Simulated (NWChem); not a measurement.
Isomers of C$_{2}$H$_{4}$N$_{2}$Si, each optimised at PBE0/def2-SVP with NWChem, gas phase unless a solvent is named. Flexible species stand in one conformer each, which need not be the lowest. 

A: C1=N[SiH2]N=C1
B: C1=NC=N[SiH2]1
C: N#C/N=C\[SiH3]
D: N#C/C=N\[SiH3]

Q: Rank them by orbital gap (eV), PBE0/def2-SVP, lowest first.

A: B (5.10), C (5.31), A (5.43), D (5.55)
